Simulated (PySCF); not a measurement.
# Electron correlation in Ra⁻ (radium, charge -1)

[Rn] 6d1 7s2, 2D determinant. Computed with PySCF 2.14 in aug-cc-pwCVTZ-X2C (12s11p9d5f, 125 functions), with the spin-free X2C one-electron Hamiltonian (Gaussian nucleus). Frozen: [Xe] 4f14 5d10; 11 electrons correlated.

| level | correlation energy (mhartree) |
| --- | --- |
| CCSD | -200.46 |
| (T) | -8.92 |
| CCSD(T) | -209.38 |

Diagnostics: T1 = 0.086, D1 = 0.3961, largest double amplitude 0.074.

Question: Is a single reference adequate?

Answer: Not fully. Spin-orbit coupling, absent here, splits the open shell strongly. The configuration of this anion was assumed by filling the next shell in order. It is not the known or likely ground configuration (Ca⁻, Sr⁻ and Ba⁻, for instance, bind a p electron), so these values are not the electron affinity of the element. T1 exceeds 0.03, a sign that the reference determinant is poor.
